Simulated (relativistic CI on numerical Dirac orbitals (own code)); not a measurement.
## Sensitivity of the levels of Am LXXIV to α

Method of calculation: Dirac-Coulomb-Breit CI, KLI orbitals optimised for each configuration, derivatives by finite differences, unscaled Slater integrals, QED left out (own radial code, finite nucleus).

Configuration list (outside the closed core [Ne] 3s2): 3p6 3d4, 3p5 3d5, 3p4 3d6, 3p6 3d3 4p, 3p6 3d2 4s2, 3p6 3d2 4s 4p. Levels of other configurations are missing.

With x = (α/α₀)² − 1 an excitation energy changes as ω = ω₀ + qx; K = 2q/ω₀ is the relative enhancement. Terms are leading LS components, so labels can repeat.

Lowest level 3p6 3d4 3P_0.

| Level | ω₀ (cm⁻¹) | q (cm⁻¹) |
| --- | --- | --- |
| 3p6 3d4 5D_1 | 1798167 | 1.959e+06 |
| 3p6 3d4 1G_4 | 1918089 | 1.925e+06 |
| 3p6 3d4 5D_2 | 1979011 | 1.958e+06 |
| 3p6 3d4 3F_3 | 2012231 | 1.954e+06 |
| 3p6 3d4 5D_2 | 3683618 | 3.909e+06 |
| 3p6 3d4 5D_0 | 3695310 | 3.925e+06 |
| 3p6 3d4 3H_4 | 3715550 | 3.895e+06 |
| 3p6 3d4 5D_3 | 3747251 | 3.911e+06 |
| 3p6 3d4 3H_5 | 3767481 | 3.874e+06 |
| 3p6 3d4 1I_6 | 3790274 | 3.852e+06 |
| 3p6 3d4 3D_1 | 3856329 | 3.923e+06 |
| 3p6 3d4 3F_3 | 3867717 | 3.892e+06 |
| 3p6 3d4 3G_4 | 3875635 | 3.884e+06 |

At this charge energies of transitions that change n are usually good to better than 1 %, and those within a shell (Δn = 0) to a few per cent.

(1) Which transition from the lowest level has the largest |K|?

Results:

(1) 3p6 3d4 5D_1 at 1798167 cm⁻¹, K = 2.18.
